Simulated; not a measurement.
The terbium ion Tb2+, configuration [Kr] 4d10 4f9 5s2 5p5.5 6s0.5 (fractional occupations, a model configuration).

All-electron calculation, scalar-relativistic Kohn-Sham, LDA (Slater exchange, Perdew-Wang correlation), spin-unpolarised, spherical densities, finite nucleus; Fermi nuclear charge, rms radius 5.06 fm. Program: a radial shooting solver on a logarithmic mesh with Libxc functionals.

Energy parts (hartree):
| part | energy |
|---|---|
| total | -11699.1726 |
| kinetic | 12586.6841 |
| electron-nucleus | -28558.8382 |
| Hartree | 4520.6502 |
| exchange-correlation | -247.6688 |

Orbitals (lengths in bohr, moments of r in powers of bohr; r(max) is where P^2 peaks):
| orbital | occ. | eigenvalue (hartree) | r(max) | <r> | <1/r> |
|---|---|---|---|---|---|
| 1s | 2 | -1904.363 | 0.01366 | 0.02152 | 73.03 |
| 2s | 2 | -316.2457 | 0.07757 | 0.09157 | 16.96 |
| 2p | 6 | -281.2432 | 0.06281 | 0.08091 | 15.80 |
| 3s | 2 | -70.58917 | 0.2200 | 0.2396 | 6.229 |
| 3p | 6 | -59.79049 | 0.2159 | 0.2383 | 5.851 |
| 3d | 10 | -45.67790 | 0.1763 | 0.2166 | 5.553 |
| 4s | 2 | -14.44636 | 0.5048 | 0.5419 | 2.628 |
| 4p | 6 | -10.88919 | 0.5271 | 0.5742 | 2.412 |
| 4d | 10 | -6.00313 | 0.5468 | 0.6244 | 2.124 |
| 5s | 2 | -2.35973 | 1.179 | 1.318 | 1.006 |
| 5p | 5.5 | -1.51513 | 1.342 | 1.546 | 0.8441 |
| 4f | 9 | -0.72616 | 0.5549 | 0.8808 | 1.522 |
| 6s | 0.5 | -0.57435 | 3.021 | 3.345 | 0.3792 |

The highest occupied level is 6s at -15.629 eV. The electron density at the nucleus is 7.173e+05 e/bohr^3 (large components only).

Time and hardware: the run behind this took 0.14 s of wall time on one thread (processor not recorded).
